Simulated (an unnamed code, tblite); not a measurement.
Removing and adding an electron: Cu(IMe)F (C₅H₈CuFN₂). The state is a singlet with charge 0. Geometry: PBE-D4/def2-SVP. The unnamed code, gas phase; energy differences of separate SCF runs; the oxidised species was run as a doublet alone; the reduced species was run as a doublet alone.

Cartesian coordinates in Å:
```
Cu 1.4080 -1.6991 -0.8678
C 0.3101 -0.3722 -0.1921
N -1.0509 -0.2454 -0.3333
C -1.8660 -1.1930 -1.0734
C -1.5270 0.8825 0.3188
C -0.4398 1.4919 0.8909
N 0.6638 0.7158 0.5692
C 2.0311 0.9936 0.9734
H -2.6001 -1.6885 -0.4066
H -2.4055 -0.6874 -1.8993
H -1.1835 -1.9564 -1.4949
H -2.5857 1.1600 0.3245
H -0.3669 2.4039 1.4915
H 2.6695 0.1951 0.5479
H 2.3656 1.9762 0.5840
H 2.1254 0.9869 2.0780
F 2.4522 -2.9640 -1.5109
```

The xTB rows come from tblite.

```
            level  −HOMO (eV)  vertical IE (eV)  −LUMO (eV)  vertical EA (eV)  HOMO–LUMO gap (eV)  IE − EA (eV)
         GFN1-xTB        9.85             12.71        7.46              4.51                2.40          8.21
         GFN2-xTB        8.49                 –        6.49              3.37                2.00             –
PBE0-D4/def2-TZVP        6.11              8.01        0.44                 –                5.67             –
```

Task: Estimate the rows for PBE-D4/def2-TZVP, BLYP-D4/def2-TZVP, PBE0-D4/def2-SVP.

Result: 
```csv
level,−HOMO (eV),vertical IE (eV),−LUMO (eV),vertical EA (eV),HOMO–LUMO gap (eV),IE − EA (eV),remarks
PBE-D4/def2-TZVP,4.83,7.94,1.34,–,3.49,–,–
BLYP-D4/def2-TZVP,4.75,7.86,1.23,–,3.52,–,–
PBE0-D4/def2-SVP,5.72,–,0.15,-1.56,5.57,–,HOMO above zero (-1 doublet)
```

Relaxing the oxidised species (PBE-D4/def2-SVP) changes its energy by -0.06 eV at PBE-D4/def2-TZVP, so the adiabatic ionisation energy to this nearest minimum is 7.88 eV. At PBE0-D4/def2-TZVP it is 7.97 eV.  Relaxing the reduced species (PBE-D4/def2-SVPD) changes its energy by -0.41 eV at PBE0-D4/def2-SVP, so the adiabatic electron affinity to this nearest minimum is -1.15 eV. The highest occupied level of the relaxed charge -1 doublet lies above zero (up to 2.41 eV). By energy differences, losing it releases 1.15 eV (each at its own geometry, to the charge 0 singlet, at PBE0-D4/def2-SVP).  Run but left out: PBE-D4/def2-SVP (charge -1 doublet: an occupied level 0.04 eV above an empty one).   A HOMO above zero means that the electron is unbound at that level or that self-interaction error raises the level; the energy of removing that electron tells which. Raw xTB energy differences between charge states are shifted by several eV; the methods need an empirical correction for them. Sets without diffuse functions give affinities that are too small. A negative affinity means that the extra electron isn't bound; its size then hangs on the basis.

Wall time of the runs with 17 atoms in the input: PBE0-D4/def2-SVP single point in the unnamed code (3 runs), 7.5 to 30 s each on 4 threads; BLYP-D4/def2-TZVP single point in the unnamed code (2 runs), 9 to 39 s each on 4 threads; PBE-D4/def2-TZVP single point in the unnamed code (3 runs), 9 to 39 s each on 4 threads; PBE0-D4/def2-TZVP single point in the unnamed code (2 runs), 28 to 96 s each on 4 threads. They ran on Intel Xeon Platinum 8259CL. The hosts were shared, and the unnamed code was a development build.
